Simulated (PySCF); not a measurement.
**C2H9FGeOSi**

C2H9FGeOSi is a small molecule, neutral, singlet. The structure, one conformer, was relaxed in the gas phase by PBE0-D3(BJ)/def2-SVP. No frequency run checks that it is a minimum.

SMILES: C[O][GeH]([F])[CH2][SiH3]

Coordinates in Å:
```
Ge1     0.381   -0.586   -0.975
C2     -1.507   -0.708   -0.623
Si3    -2.082    0.352    0.836
F4      1.102   -2.164   -0.783
O5      1.034    0.423    0.319
C6      2.405    0.698    0.434
H7      0.875   -0.088   -2.343
H8     -2.066   -0.434   -1.533
H9     -1.726   -1.767   -0.410
H10    -3.565    0.200    0.971
H11    -1.780    1.792    0.592
H12    -1.441   -0.101    2.102
H13     2.537    1.523    1.151
H14     2.968   -0.176    0.805
H15     2.856    1.011   -0.527
```

Shieldings: GIAO PBE0/pcSseg-1. Shifts are against computed references at the same level: C TMS (σ 184.4 ppm), H TMS (σ 31.27 ppm), Si TMS (σ 352.0 ppm). Core levels by delta-SCF with SCAN, pcX-2 on the ionised atom and pcseg-1 elsewhere, spin-free X2C (2p3/2 is the spin-free 2p value less a third of a first-order spin-orbit splitting); from the vacuum level, for chosen atoms.

Problem. Give the shieldings and core levels atom by atom.

Solution. 
| atoms | bonded to | σ (ppm) | δ (ppm) | core level (eV) |
| --- | --- | --- | --- | --- |
| Ge1 | 1 C + 1 F + 1 O + 1 H | 1260.2 | - | - |
| C2 | 1 Ge + 1 Si + 2 H | 190.0 | -5.6 | 1s 290.41 |
| Si3 | 1 C + 3 H | 422.0 | -70.0 | 2p3/2 106.75 |
| F4 | 1 Ge | 350.3 | - | 1s 691.01 |
| O5 | 1 C + 1 Ge | 284.8 | - | 1s 537.79 |
| C6 | 1 O + 3 H | 129.1 | 55.3 | 1s 292.29 |
| H7 | 1 Ge | 25.66 | 5.61 | - |
| H8 | 1 C | 31.11 | 0.16 | - |
| H9 | 1 C | 30.86 | 0.41 | - |
| H10 H11 H12 | 1 Si | 27.25 | 4.02 | - |
| H13 H14 H15 | 1 C | 27.48 | 3.78 | - |

Values are those of this one static structure, with the three H of a rotating XH3 group averaged; atoms that internal rotation interchanges would show their mean in an NMR spectrum.

Problem. Which of C2, C6 holds its core electrons tightest, and by how much against the loosest?

Solution. C6 (bonded to 1 O + 3 H), by 1.88 eV over C2 (bonded to 1 Ge + 1 Si + 2 H).

Problem. By CAM-B3LYP/def2-SVPD (TDDFT singlets, Tamm-Dancoff triplets, ionisation by delta-SCF), where does absorption start, and what does vertical ionisation take?

Solution. The lowest singlet lies at 7.58 eV (f 0.007), the strongest of the first 6 at 8.08 eV (f 0.046), the lowest triplet at 7.17 eV; vertical ionisation takes 10.51 eV.

Shieldings and excitations lack spin-orbit coupling, which matters at and next to atoms heavier than Zn.

The 3 runs behind this took 5.3 min in all, one thread each of Arm Neoverse V1 on a shared host, launched as `OMP_NUM_THREADS=1 python cluster_run.py task.json out`.
